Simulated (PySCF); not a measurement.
Isomers of C8H8O, from PBE0-D3(BJ)/def2-SVP geometry optimisation, gas phase in PySCF 2.14.0. One conformer each, no zero-point energy, no frequencies.

**Question.** Which is lowest in electronic energy at this level?
A. `CC1=CC=CC=CC1=O`: A = 2657, B = 1617, C = 1012 MHz, dipole 3.71 D
B. `[OH:1][c:2]1[cH:3][cH:4][cH:5][c:6]2[c:7]1[CH2:8][CH2:9]2` with H–O1–C2–C3 0°: A = 2448, B = 1894, C = 1082 MHz, dipole 0.90 D
C. `[O:1]=[CH:2][CH2:3][c:4]1[cH:5][cH:6][cH:7][cH:8][cH:9]1` with O1–C2–C3–C4 -125°, C2–C3–C4–C5 -99°: A = 4092, B = 980.6, C = 857.4 MHz, dipole 2.62 D

**Answer.** C. That is `c1cc(ccc1)CC=O`, 11.7 kcal/mol below the next.

```csv
SMILES,mapped SMILES,E (Eh),relative (kcal/mol),relative (kJ/mol),dipole (D)
O=CCc1ccccc1,[O:1]=[CH:2][CH2:3][c:4]1[cH:5][cH:6][cH:7][cH:8][cH:9]1,-384.16790,0.0,0.0,2.62
Oc1cccc2c1CC2,[OH:1][c:2]1[cH:3][cH:4][cH:5][c:6]2[c:7]1[CH2:8][CH2:9]2,-384.14927,11.7,48.9,0.90
Cc1cccccc1=O,[CH3:1][c:2]1[cH:3][cH:4][cH:5][cH:6][cH:7][c:8]1=[O:9],-384.14318,15.5,64.9,3.71
```

Timing: 3 timed runs behind this (PBE0-D3(BJ)/def2-SVP geometry optimisation; inputs of 17 atoms) took 62 s to 2.5 min of wall time each, on one thread of Arm Neoverse N1 (where recorded). Some hosts were shared, so the times are rough.
